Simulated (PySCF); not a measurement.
[C3H7FSi]+: g tensor and hyperfine couplings

C3H7FSi (charge +1 and doublet state).
Numbering: `[CH2+:1][CH:2][CH2:3][SiH2:4][F:5]` (hydrogens: H6, H7 on C1; H8 on C2; H9, H10 on C3; H11, H12 on Si4)

Cartesian coordinates in Å at the GFN2-xTB level; atoms count from 1:
```xyz
12
C3H7FSi angstrom
C     -1.784    0.544    0.622
C     -0.897   -0.460    0.389
C     -0.046   -0.508   -0.760
Si     1.782    0.280   -0.190
F      2.059   -0.573    1.120
H     -2.504    0.481    1.423
H     -1.827    1.424   -0.002
H     -0.827   -1.280    1.094
H     -0.356    0.117   -1.592
H      0.242   -1.511   -1.063
H      1.510    1.650    0.193
H      2.650   -0.163   -1.262
```

The hyperfine couplings belong to this conformer and change with its torsions.

The calculation used UKS B3LYP, pcH-1 on C F H Si, non-relativistic, mean-field spin-orbit, GIAO in PySCF 2.14.0. Geometry: GFN2-xTB, one conformer, isolated ion. Couplings are sensitive to structure, and on GFN2-xTB geometries they can be far from those on DFT ones, by a factor of two or more for some ions and for spin on atoms past the first row. Stability of the SCF solution: not tested.

| Item | Value |
| --- | --- |
| g1, g2, g3 | 2.00215, 2.00312, 2.00420 |
| g_iso | 2.00316 |
| Form of g | rhombic: the two nearest values differ by 47 % of g3 − g1 |
| ⟨S²⟩ | 0.7570 (exact 0.7500) |
| α and β electrons | 24, 23 |
| Total energy | -507.60424 Eh |
| Basis functions | 205 |

Hyperfine couplings atom by atom, in MHz; T1 to T3 are the principal values of the dipolar part; ρ(0) is the spin density at the nucleus:

| atom | isotope | a_iso | of which spin–orbit | T1 | T2 | T3 | Mulliken spin population | ρ(0) (bohr⁻³) |
| --- | --- | --- | --- | --- | --- | --- | --- | --- |
| C1 | 13C | 40.4 | -0.1 | -46.8 | -45.9 | 92.7 | 0.58 | 0.0360 |
| C2 | 13C | -14.2 | 0.0 | -13.6 | -7.9 | 21.4 | 0.08 | -0.0126 |
| C3 | 13C | 8.1 | 0.0 | -22.9 | -21.1 | 44.0 | 0.22 | 0.0072 |
| Si4 | 29Si | -25.4 | 0.0 | -39.4 | 19.1 | 20.3 | 0.10 | 0.0286 |
| F5 | 19F | 5.8 | 0.9 | -36.5 | -33.4 | 69.9 | 0.01 | 0.0012 |
| H6 | 1H | -33.8 | 0.0 | -22.0 | -3.6 | 25.6 | -0.02 | -0.0076 |
| H7 | 1H | -32.8 | 0.0 | -20.4 | -4.2 | 24.7 | -0.02 | -0.0073 |
| H8 | 1H | -3.2 | 0.0 | -6.4 | -4.4 | 10.8 | 0.00 | -0.0007 |
| H9 | 1H | 25.0 | 0.0 | -8.0 | -4.4 | 12.4 | 0.00 | 0.0056 |
| H10 | 1H | 24.2 | 0.0 | -11.3 | -3.1 | 14.4 | 0.01 | 0.0054 |
| H11 | 1H | 15.3 | 0.0 | -3.6 | 0.1 | 3.5 | 0.01 | 0.0034 |
| H12 | 1H | 60.5 | 0.0 | -3.2 | -0.4 | 3.6 | 0.03 | 0.0135 |

The Mulliken spin populations are largest on C1 (+0.58), C3 (+0.22), Si4 (+0.10) and C2 (+0.08). The angles at C1 add up to 360.0°, so it is planar.

The SMILES `[CH2+][CH]C[SiH2]F` draws the unpaired electron on C2, whose computed spin population is only +0.08.

Axes: g2 points within 5° of the C1–H6 bond.

Under fast tumbling the dipolar parts average out, and these isotropic splittings remain: 2 × 1H (H11/H12, I = 1/2, 3 lines) with 1.35 mT, 1 × 1H (H6, I = 1/2, 2 lines) with 1.21 mT, 1 × 1H (H7, I = 1/2, 2 lines) with 1.17 mT, 2 × 1H (H9/H10, I = 1/2, 3 lines) with 0.88 mT, 1 × 19F (F5, I = 1/2, 2 lines) with 0.21 mT and 1 × 1H (H8, I = 1/2, 2 lines) with 0.11 mT.

Means are taken over nuclei equivalent by connectivity, which assumes that they swap fast. H6 and H7 aren't averaged: C1 is flat or nearly so (angle sum 360°), and its turn about the short C1–C2 bond (1.36 Å) is taken as slow. The 1H value of +37.9 MHz is a mean of couplings from 15.3 to 60.5 MHz in this one geometry, not an average over conformers.

The 13C coupling of C1 (40.4 MHz) shows only in satellite lines or after enrichment, since that isotope makes up about 1.07 % of natural carbon.

The 29Si coupling of Si4 (-25.4 MHz) shows only in satellite lines or after enrichment, since that isotope makes up about 4.7 % of natural silicon.

Run time: the PySCF run behind this (12 atoms in its input) took 33 s (wall time) on one thread of Arm Neoverse V2, with a peak memory of 0.8 GiB. The host was shared with other jobs, which can slow a run.
